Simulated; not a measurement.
`C[O][Ga]([F])[GaH2]` + HCl → `C[O][Ga]([F])[Cl]` + `[GaH3]` at 700 K and 1 bar (cleavage of the Ga–Ga bond).

Isolated molecules relaxed with PBE0-D4/def2-TZVP; ΔE leaves out vibrations. CCSD(T)/CBS adds triple-zeta CCSD(T) − MP2 to the extrapolated MP2 energy (def2 sets, frozen cores). This one scheme is used for every species. For Ga outer-core shells are correlated without core-valence functions, which leaves a few kJ/mol of doubt a bond. Scalar relativity is left out up to krypton. One conformer a species, not always the lowest.

```json
{"species": "`C[O][Ga]([F])[GaH2]`", "CCSD(T)/CBS energy (Eh)": "-4063.95844", "H − E (kJ/mol)": "236.5", "S (J/(mol·K))": "536.6"}
{"species": "HCl", "CCSD(T)/CBS energy (Eh)": "-460.38127", "H − E (kJ/mol)": "38.4", "S (J/(mol·K))": "211.8"}
{"species": "`C[O][Ga]([F])[Cl]`", "CCSD(T)/CBS energy (Eh)": "-2598.65197", "H − E (kJ/mol)": "188.1", "S (J/(mol·K))": "468.3"}
{"species": "`[GaH3]`", "CCSD(T)/CBS energy (Eh)": "-1925.70545", "H − E (kJ/mol)": "80.8", "S (J/(mol·K))": "262.3"}
```

H − E and S are ideal-gas, rigid-rotor, harmonic terms from PBE0-D4/def2-TZVP, for one conformer and one mirror image of each species. 1 Eh = 2625.50 kJ/mol, R = 8.31446 J/(mol·K).

Q: By hand: ΔE, ΔH, ΔS and ΔG.

A: ΔE = (-2598.65197) + (-1925.70545) − (-4063.95844) − (-460.38127) = -0.01771 Eh = -46.5 kJ/mol. Δ(H − E) = 188.1 + 80.8 − 236.5 − 38.4 = -6.0, so ΔH = -52.5 kJ/mol. ΔS = 468.3 + 262.3 − 536.6 − 211.8 = -17.8 J/(mol·K). ΔG = -52.5 − 700 × (-17.8)/1000 = -40.0 kJ/mol.

Q: By hand: the equilibrium constant, and the temperature at which ΔG would vanish if ΔH and ΔS stayed fixed.

A: log₁₀ K = −ΔG/(RT ln 10) = 3.0. ΔG = 0 at ΔH/ΔS = 2949 K, far beyond where these terms or the molecules hold.

ΔH outweighs TΔS. A doubt of 5 kJ/mol in ΔE shifts log₁₀ K by 0.4 here. Other conformers and mirror images would add mixing entropy, several J/(mol·K) or more a flexible species. Modes under 60 cm⁻¹, often nearly free rotors, make the harmonic entropy too high. These are equilibria of isolated gas molecules and say nothing of rates. Largest T1 diagnostic: 0.015 (customary marks: 0.02 for closed shells, 0.045 for open ones).

Wall times of runs on species here (2 to 10 atoms): PBE0-D4/def2-TZVP relaxation (4 runs), 0.65 to 49 s each on 2 to 4 threads, plus one NVIDIA H100 GPU for one of the runs; PBE0-D4/def2-TZVP vibrational analysis (4 runs), 1.5 s to 2.6 min each on 2 to 4 threads, plus one NVIDIA H100 GPU for one of the runs. They ran on AMD EPYC 7R13 or Arm Neoverse V1 (where recorded). Some hosts and some GPUs were shared, and the program was a development build.
